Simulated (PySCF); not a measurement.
**NQR parameters of SMILES FB(F)[SiH2][CH2][SnH3], CH7BF2SiSn**

Structure with atom numbers: `[F:1][B:2]([F:3])[SiH2:4][CH2:5][SnH3:6]` (H(Xn): hydrogen on atom n).

Method: field gradients with picture change at PBE0/pcJ-1 (dyall-v2z on Sn, pcJ-1 with s functions decontracted on Si), two-component X2C with spin–orbit coupling (screened-nuclear two-electron part), no solvent, finite nuclei, structure from PBE0-D3(BJ)/def2-SVP; PySCF integrals, density fitting.

Quadrupole moments (barn): 11B 0.04059.

Q: Give Vzz, the asymmetry η and eQq/h.

A: 
```json
{"nucleus": "11B", "atoms": "B2", "Vzz (au)": "0.338", "η": "0.62", "eQq/h (MHz)": "3.22"}
```

Q: What do the heavy atoms' gradients become without picture change, and without relativity?

A: 
| atoms | with picture change | without | non-relativistic |
| --- | --- | --- | --- |
| Sn6 | 0.568 | 0.626 | 0.518 |

Vzz in au. Without picture change the untransformed operator acts on decoupled orbitals, whose amplitude near the nucleus is too large.

Time and hardware: of two timed runs behind this (inputs of 13 atoms), the shorter took 2.7 min of wall time and the longer 7.5 min, on one thread of Arm Neoverse V1. The hosts were shared with other jobs, which can slow a run.
